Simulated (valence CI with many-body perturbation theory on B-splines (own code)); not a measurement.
## Questions on Lv13+

Method: relativistic CI+MBPT: three valence electrons over a frozen Dirac-Fock core [Rn] 5f14, radial functions for each j: 7 s, 7 p, 8 d, 6 f, 4 g, 1 h, with the one-electron correlation potential Σ1, the two-electron term Σ2, the three-electron term Σ3, Breit, model QED; selected CI, second order for the rest, scaled by the run's own slope (own B-spline code, finite nucleus).

No measured spectrum was set against this ion. As an estimate, terms of the open shell hold to 2 to 4 % of their energy, and close levels can change places. The list stops below the first excitations out of the core. The start configuration was taken from a lighter ion of the sequence.

Levels are named by their leading jj configuration (3d3/2^4 stands for four electrons in 3d with j = 3/2), which in mixed levels can hold well under half, so a name can repeat and another be missing.

Rates and lifetimes use the calculated energies. Strong lines usually hold to 10 to 20 %, long lifetimes can be off by a factor of two.

(1) What is the ground level?

(2) How well does LS coupling describe the low levels?

(3) What is the ionisation energy?

## Answers

(1) (6d3/2^3) J=3/2, composition 48 % 6d³ ⁴F + 37 % 6d³ ²D + 10 % 6d³ ²P, g = 0.708.

(2) Among the lowest 20 levels the leading LS term, summed over configurations, holds 58 % on average. For single configurations the figures are 57 % in LS and 97 % in jj coupling. Terms mix most in the J = 5/2 level at 131840 cm⁻¹, where the leading one holds 37 %.

(3) 224.39 eV.

Timing: the calculation behind this took 76 s (wall time) on one thread of Arm Neoverse V2. The host was shared, so the time is rough.
